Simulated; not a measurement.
CHCl₂, charge +1, singlet, at a GFN2-xTB geometry (a state made from the parent by changing its charge); B3LYP/def2-SV(P) run with an electronic-structure code.

Here is a job for the program.
Input:
```yaml
crystal:
  periodic: [false, false, false]
  atoms:
    - {symbol: Cl, position_ang: [-1.43456791, -0.16093157, 0.09373424]}
    - {symbol: C, position_ang: [-0.00371630, 0.60436866, -0.03275166]}
    - {symbol: Cl, position_ang: [1.43649532, -0.15251592, -0.07674804]}
    - {symbol: H, position_ang: [-0.01046814, 1.70239539, -0.09225541]}
basis:
  gaussian:
    orbitals: def2-SV_P_.json
hamiltonian:
  xc: b3lyp
total_charge: 1
scf: {lower_state_search: full}
```
The basis file holds def2-SV(P) in the JSON format of the Basis Set Exchange.

The log (banner, timings and long lists left out):

```
Functional definition: B3LYP
502 factors; integrals over basis functions are off by at most 6.8e-4 eV
mean field evaluation 1: about -26078.2960 eV, gradient 3.0e1 eV
mean field evaluation 2: about -26078.4522 eV, gradient 3.0e1 eV
mean field evaluation 4: about -26080.4926 eV, gradient 6.6e0 eV
mean field evaluation 8: about -26080.5924 eV, gradient 2.2e-2 eV
mean field evaluation 16: about -26080.5924 eV, gradient 2.6e-5 eV
mean field -26080.59241101 eV, -958.4440930442 hartree, gradient 2.6e-5 eV, S^2 0.000000; 0 other end points of the search recorded, 0 dependent functions left out
reference -26080.59258184 eV, -958.4440993219 hartree; 20, 20 occupied and 32, 32 virtual orbitals, 502 factors
Total energy: -26080.59258184 eV, -958.4440993219 hartree
```
